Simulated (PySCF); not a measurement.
Ranking problems on computed properties.

Each SMILES stands for a single optimised conformer of the isolated species, non-relativistic unless stated. Electronic properties by PySCF.

Dipoles, sizes and rotational constants follow the conformer. The torsions of the flexible species, by atom-mapped SMILES:
- `[CH3:1][CH:2][CH2:3][CH3:4]`: C1–C2–C3–C4 166°
- `[CH2:1][C:2]([CH3:3])([CH3:4])[CH2:5][CH2:6][OH:7]`: C1–C2–C5–C6 -59°, C2–C5–C6–O7 168°, H–O7–C6–C5 57°
- `[H]/[N:5]=[C:4]\[C@@H:3]([SiH2:2][CH3:1])[SiH2:6][SiH3:7]`: C1–Si2–C3–C4 178°, Si2–C3–C4–N5 -16°, Si2–C3–Si6–Si7 163°
- `[CH3:1][C:2]([CH3:3])([CH3:4])[CH2:5][CH:6][OH:7]`: C1–C2–C5–C6 180°, C2–C5–C6–O7 86°, H–O7–C6–C5 13°
- `[CH2:1]=[CH:2][C:3](=[CH2:4])[C:5]([CH3:6])[S-:7]`: C1–C2–C3–C4 154°, C2–C3–C5–C6 178°
- `[CH3:1][CH2:2]/[C:3]=[CH:4]\[S:5]([CH3:6])(=[O:7])=[O:8]`: C1–C2–C3–C4 -33°, C3–C4–S5–C6 92°

The conformers of `O=S1(=O)C[CH]CCC1` [doublet state] aren't listed.

Question: Rank by smallest rotational constant, lowest first (GFN2-xTB).
A. `[CH2]C(C)(C)CCO` [radical]
B. `C=C1[CH]C1` [radical]
C. `C[CH]CC` [radical]
D. `C(C)(C[CH]O)(C)C` [radical]
E. `C=CC(=C)[C](C)[S-]` [radical]
F. `[H]/N=[C]\[C@@H]([SiH2]C)[SiH2][SiH3]` [radical]
G. `[CH]1C=C2OCCC2=C[CH+]1` [radical]

Answer: F (0.646 GHz), G (1.121 GHz), E (1.224 GHz), A (1.425 GHz), D (1.608 GHz), C (3.477 GHz), B (5.638 GHz).

Question: Rank by isotropic g value, highest first (unrestricted B3LYP/pcH-1, mean-field spin–orbit at GFN2-xTB geometries).
A. `CC/[C]=C\S(C)(=O)=O` [radical]
B. `C[CH]CC` [radical]
C. `[H]/N=[C]\[C@@H]([SiH2]C)[SiH2][SiH3]` [radical]
D. `[CH]=C1CC1` [radical]
E. `O=S1(=O)C[CH]CCC1` [radical]
F. `C=CC(=C)[C](C)[S-]` [radical]
G. `CC(C)(C)C[CH]O` [radical]

Answer: F (2.00858), E (2.00341), G (2.00314), A (2.00295), B (2.00263), D (2.00231), C (2.00181).

Time and hardware: 10 timed runs behind this (inputs of 9 to 20 atoms) took 9.5 s to 2.7 min of wall time each (median 72 s), on one thread of various Arm Neoverse and Intel Xeon processors. The hosts were shared with other jobs, which can slow a run.
